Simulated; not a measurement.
(iPr2Al-mu-Cl)2 (C12H28Al2Cl2). The state is a singlet with charge 0. Geometry r2SCAN-D4/def2-SVP; atoms count from 1.

```xyz
44

Al   -0.341    0.898   -1.191
C    -0.077    0.017   -2.930
C     1.101    0.636   -3.697
C    -1.367    0.062   -3.762
C    -1.097    2.700   -0.943
C    -2.634    2.642   -0.997
C    -0.622    3.468    0.296
Cl    1.609    0.621    0.073
Al    0.543   -1.031    1.341
C     0.409   -0.419    3.205
C    -0.170    0.989    3.381
C     1.775   -0.551    3.898
C     1.198   -2.796    0.774
C     0.401   -3.899    1.491
C     1.220   -3.023   -0.742
Cl   -1.465   -0.588    0.231
H     0.165   -1.045   -2.731
H     0.933    1.708   -3.910
H     2.051    0.556   -3.142
H     1.252    0.142   -4.675
H    -1.241   -0.447   -4.736
H    -2.216   -0.425   -3.251
H    -1.671    1.101   -3.987
H    -0.754    3.255   -1.843
H    -3.012    2.143   -1.907
H    -3.045    2.094   -0.130
H    -3.077    3.655   -0.976
H    -1.053    4.486    0.328
H     0.475    3.573    0.334
H    -0.932    2.961    1.226
H    -0.286   -1.137    3.690
H    -1.173    1.086    2.933
H    -0.259    1.262    4.449
H     0.475    1.751    2.908
H     2.181   -1.576    3.842
H     1.713   -0.285    4.970
H     2.525    0.124    3.448
H     2.246   -2.845    1.140
H     0.793   -4.906    1.250
H    -0.661   -3.893    1.186
H     0.429   -3.795    2.589
H     0.202   -2.978   -1.168
H     1.830   -2.271   -1.269
H     1.630   -4.018   -0.999
```

Single mean-field runs in def2-TZVP are fitted with def2-universal-jkfit.

Question: Estimate the Mulliken populations of the heavy atoms from the PBE0/def2-TZVP orbitals of the program.

Answer: 
```json
{"atom": "Al1", "charge (e)": "0.41"}
{"atom": "C2", "charge (e)": "-0.09"}
{"atom": "C3", "charge (e)": "-0.41"}
{"atom": "C4", "charge (e)": "-0.42"}
{"atom": "C5", "charge (e)": "-0.12"}
{"atom": "C6", "charge (e)": "-0.41"}
{"atom": "C7", "charge (e)": "-0.39"}
{"atom": "Cl8", "charge (e)": "-0.24"}
{"atom": "Al9", "charge (e)": "0.46"}
{"atom": "C10", "charge (e)": "-0.13"}
{"atom": "C11", "charge (e)": "-0.42"}
{"atom": "C12", "charge (e)": "-0.41"}
{"atom": "C13", "charge (e)": "-0.13"}
{"atom": "C14", "charge (e)": "-0.41"}
{"atom": "C15", "charge (e)": "-0.42"}
{"atom": "Cl16", "charge (e)": "-0.24"}
```
Mulliken values depend strongly on the basis.

Question: And the Mayer bond orders between heavy atoms (over 0.3)?

Answer: Al1–C2 1.00 (1.97 Å); Al1–C5 1.01 (1.97 Å); Al1–Cl8 0.57 (2.34 Å); Al1–Cl16 0.57 (2.34 Å); C2–C3 0.98 (1.54 Å); C2–C4 0.97 (1.54 Å); C5–C6 0.98 (1.54 Å); C5–C7 0.98 (1.53 Å); Cl8–Al9 0.60 (2.34 Å); Al9–C10 0.99 (1.97 Å); Al9–C13 1.00 (1.97 Å); Al9–Cl16 0.59 (2.34 Å); C10–C11 0.99 (1.53 Å); C10–C12 0.98 (1.54 Å); C13–C14 0.98 (1.54 Å); C13–C15 0.99 (1.53 Å).
